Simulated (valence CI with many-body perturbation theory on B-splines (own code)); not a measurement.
**Which ion has this spectrum?**

A relativistic CI+MBPT calculation for an atom or ion with 5 electrons gives these levels (eV):

| J | Parity | E | g |
| --- | --- | --- | --- |
| 1/2 | odd | 0 | 0.53 |
| 1/2 | even | 510 | 1.88 |
| 3/2 | odd | 10879 | 1.25 |
| 3/2 | even | 11203 | 1.56 |
| 5/2 | even | 11238 | 1.23 |
| 3/2 | even | 11388 | 0.92 |
| 1/2 | even | 11394 | 1.27 |
| 3/2 | odd | 11900 | 1.25 |
| 5/2 | even | 22116 | 1.37 |
| 1/2 | even | 22319 | 1.86 |
| 3/2 | even | 22322 | 1.12 |
| 3/2 | odd | 22676 | 1.39 |
| 5/2 | odd | 22687 | 1.10 |
| 1/2 | odd | 22804 | 0.53 |

The energies are calculated, and their last digits are not significant.

Problem. Which is it?
A. Cn107+
B. Hs103+
C. Ds105+
D. Rg106+

Solution. D. Rg106+, ground level (2s^2 2p1/2) J=1/2.

Time and hardware: the run behind this took 1.9 min on one thread of Arm Neoverse V1. The host was shared with other jobs.
